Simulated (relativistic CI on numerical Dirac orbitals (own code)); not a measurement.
**Radial parameters of No⁹⁰⁺**

These numbers are calculated, not measured: Dirac-Coulomb-Breit CI, KLI orbitals optimised for each configuration, a model potential for QED, unscaled Slater integrals (own radial code, finite nucleus).

Slater integrals F^k, G^k are unscaled and averaged over j, outside the closed core [Ne]; ζ comes from projecting the Hamiltonian with its Breit term on Σ l·s of the shell.

- 3s.3p: G^1(3s,3p) = 1.0318e+06, ζ(3p) = 9.8036e+06 cm⁻¹; <r>(3s) = 0.117, <r^2>(3s) = 0.01581, <r>(3p) = 0.1194, <r^2>(3p) = 0.0167 (bohr units).
- 3p2: F^2(3p,3p) = 792630, ζ(3p) = 9.8055e+06 cm⁻¹; <r>(3p) = 0.1194, <r^2>(3p) = 0.01671 (bohr units).
- 3s.3d: G^2(3s,3d) = 697560, ζ(3d) = 1.1691e+06 cm⁻¹; <r>(3s) = 0.117, <r^2>(3s) = 0.01581, <r>(3d) = 0.1085, <r^2>(3d) = 0.01357 (bohr units).

Averages of the first 10 configurations, taken without configuration mixing, which lowers the lowest level and can move excited configurations by several eV; other configurations of the list can lie among them:

```json
{"Configuration": "3s2", "Parity": "even", "States": "1", "Average energy above the lowest level (eV)": "4.7"}
{"Configuration": "3s.3p", "Parity": "odd", "States": "12", "Average energy above the lowest level (eV)": "1478.2"}
{"Configuration": "3p2", "Parity": "even", "States": "15", "Average energy above the lowest level (eV)": "2988.2"}
{"Configuration": "3s.3d", "Parity": "even", "States": "20", "Average energy above the lowest level (eV)": "2609.7"}
{"Configuration": "3d2", "Parity": "even", "States": "45", "Average energy above the lowest level (eV)": "5233.1"}
{"Configuration": "3p.3d", "Parity": "odd", "States": "60", "Average energy above the lowest level (eV)": "4103.8"}
{"Configuration": "3p.4s", "Parity": "odd", "States": "12", "Average energy above the lowest level (eV)": "8765.3"}
{"Configuration": "3s.4s", "Parity": "even", "States": "4", "Average energy above the lowest level (eV)": "7264.4"}
{"Configuration": "3d.4s", "Parity": "even", "States": "20", "Average energy above the lowest level (eV)": "9879.3"}
{"Configuration": "3s.4p", "Parity": "odd", "States": "12", "Average energy above the lowest level (eV)": "7876.6"}
```

Timing: the calculation behind this took 0.68 s of wall time on one thread (processor not recorded).
